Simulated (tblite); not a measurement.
Distances in Å between the heavy atoms of a computed structure (GFN2-xTB; lower triangle, same order across):
```
O1    0.00
N2    1.21  0.00
O3    2.15  1.21  0.00
C4    2.27  1.44  2.27  0.00
C5    3.53  2.45  2.69  1.39  0.00
C6    4.66  3.71  4.07  2.39  1.38  0.00
C7    4.85  4.17  4.85  2.73  2.38  1.39  0.00
F8    6.16  5.51  6.17  4.07  3.60  2.35  1.34  0.00
C9    4.06  3.71  4.66  2.39  2.79  2.43  1.39  2.35  0.00
C10   2.69  2.44  3.53  1.39  2.43  2.79  2.38  3.60  1.38  0.00
```

Hydrogens: 1 on C5, 1 on C6, 1 on C9, 1 on C10.

Charge 0, singlet.

Problem. Which heavy atoms are bonded, and with what formal order?

Solution. O1–N2 (double); N2–O3 (single); N2–C4 (single); C4–C5 (aromatic); C5–C6 (aromatic); C6–C7 (aromatic); C7–F8 (single); C7–C9 (aromatic); C9–C10 (aromatic); C4–C10 (aromatic). The orders are those of one drawing; other resonance forms can be drawn.

Problem. Give the structure as a SMILES string.

Solution. `O=[N+]([O-])c1ccc(F)cc1`, C6H4FNO2. Among its features: nitro group, benzene ring and C–F bond.

Problem. Which rings does it hold (smallest set)?

Solution. C4–C5–C6–C7–C9–C10 (6 members, 0.00 Å rms from planarity).

Problem. Describe the place of each heavy atom.

Solution. O1/O3: nitro oxygen; N2: nitro nitrogen; C4: aromatic carbon bearing nitrogen; C5/C10: aromatic CH carbon; C6/C9: aromatic CH carbon; C7: aromatic C–F carbon; F8: aryl fluorine.

The values belong to the conformer `[O:1]=[N+:2]([O-:3])[c:4]1[cH:5][cH:6][c:7]([F:8])[cH:9][cH:10]1`: O1–N2–C4–C5 180°.
